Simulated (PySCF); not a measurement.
Several orderings of computed values.

Species are written as SMILES; each is one conformer at its optimised geometry, gas phase, non-relativistic unless stated; the electronic structure was computed with PySCF and density fitting.

The conformers computed, where there is a choice (atom-mapped SMILES and torsion angles):
- `[CH3:1][O:2][c:3]1[cH:4][cH:5][c:6]([CH:7]=[O:8])[cH:9][cH:10]1`: C1–O2–C3–C4 -1°, C5–C6–C7–O8 0°
- `[F:1][CH2:2][SiH2:3][CH2:4][CH2:5][SiH3:6]`: F1–C2–Si3–C4 -55°, C2–Si3–C4–C5 176°, Si3–C4–C5–Si6 -179°
- `[CH3:1][c:2]1[cH:3][cH:4][cH:5][cH:6][c:7]1[C:8](=[O:9])[OH:10]`: C6–C7–C8–O9 180°, H–O10–C8–C7 180°
- `[O:1]=[C:2]([OH:3])[CH2:4][c:5]1[cH:6][cH:7][cH:8][cH:9][cH:10]1`: O1–C2–C4–C5 -89°, C2–C4–C5–C6 80°, H–O3–C2–O1 2°
- `[CH3:1][SiH2:2][CH2:3][C@@H:4]([F:5])[SiH3:6]`: C1–Si2–C3–C4 -76°, Si2–C3–C4–F5 48°
- `[F:1][CH:2]([F:3])[O:4][GaH3-:5]`: F1–C2–O4–Ga5 -67°
- `[CH2:1]=[C:2]([S-:3])[O:4][GeH3:5]`: C1–C2–O4–Ge5 180°

Question: Rank by lowest triplet excitation (Tamm–Dancoff), highest first (TDA B3LYP/def2-SVPD at PBE0-D3(BJ)/def2-SVP geometries).
A. `COC1=CC=C(C=O)C=C1`
B. `Cc1ccccc1C(=O)O`
C. `FC[SiH2]CC[SiH3]`
D. `O=C(O)Cc1ccccc1`

Answer: C (6.61 eV), D (4.06 eV), B (3.76 eV), A (3.30 eV).

Question: Rank by electronic spatial extent ⟨r²⟩ about the centre of nuclear charge, highest first (B3LYP/def2-SVPD at PBE0-D3(BJ)/def2-SVP geometries).
A. `COc1ccc(C=O)cc1`
B. `Cc1ccccc1C(=O)O`
C. `FC[SiH2]CC[SiH3]`
D. `O=C(O)Cc1ccccc1`
E. `C[SiH2]C[C@@H](F)[SiH3]`

Answer: A (1752 bohr²), C (1635 bohr²), D (1547 bohr²), B (1410 bohr²), E (1303 bohr²).

Q: Give the two extremes of that set in Å².

A: `C[SiH2]C[C@@H](F)[SiH3]`: 365 Å²; `COc1ccc(C=O)cc1`: 491 Å².

Question: Rank by lowest singlet excitation, highest first (TDDFT B3LYP/def2-SVPD at PBE0-D3(BJ)/def2-SVP geometries).
A. `O=C(O)Cc1ccccc1`
B. `FC[SiH2]CC[SiH3]`
C. `COc1ccc(C=O)cc1`
D. `Cc1ccccc1C(=O)O`

Answer: B (6.87 eV), A (5.24 eV), D (4.72 eV), C (3.79 eV).

Question: Rank by HOMO–LUMO gap, highest first (B3LYP/def2-SVPD at PBE0-D3(BJ)/def2-SVP geometries).
A. `COc1ccc(C=O)cc1`
B. `FC[SiH2]CC[SiH3]`
C. `O=C(O)Cc1ccccc1`
D. `Cc1ccccc1C(=O)O`

Answer: B (7.76 eV), C (6.12 eV), D (5.42 eV), A (4.89 eV).

Q: Give the two extremes of that set in kcal/mol.

A: `COc1ccc(C=O)cc1`: 113 kcal/mol; `FC[SiH2]CC[SiH3]`: 179 kcal/mol.

Question: Rank by static isotropic polarisability, lowest first (B3LYP/def2-SVPD at PBE0-D3(BJ)/def2-SVP geometries).
A. `OC(=O)c1c(C)cccc1`
B. `c1c(ccc(c1)OC)C=O`
C. `O=C(O)Cc1ccccc1`
D. `[SiH2](CC[SiH3])CF`

Answer: D (96.3 au), C (99.1 au), A (102.0 au), B (107.7 au).

Question: Rank by smallest rotational constant, highest first (PBE0-D3(BJ)/def2-SVP).
A. `COc1ccc(C=O)cc1`
B. `C#Cc1cc1=O`
C. `FC(F)[O][GaH3-]`
D. `C[SiH2]C[C@@H](F)[SiH3]`
E. `C=C([S-])[O][GeH3]`
F. `FC[SiH2]CC[SiH3]`

Answer: B (1.887 GHz), C (1.482 GHz), E (1.322 GHz), D (0.936 GHz), F (0.682 GHz), A (0.617 GHz).

Q: Give the two extremes of that set in cm⁻¹.

A: `COc1ccc(C=O)cc1`: 0.0206 cm⁻¹; `C#Cc1cc1=O`: 0.0630 cm⁻¹.

Wall time of the runs: PBE0-D3(BJ)/def2-SVP geometry optimisation (6 runs, 8 to 18 atoms), 23 to 85 s each; TDDFT B3LYP/def2-SVPD (5 runs, 17 to 18 atoms), 1.7 to 14 min each. They ran on one thread of Intel Xeon Platinum 8488C (where recorded). Each time covers all that its run computed. Some hosts were shared with other jobs, which can slow a run.
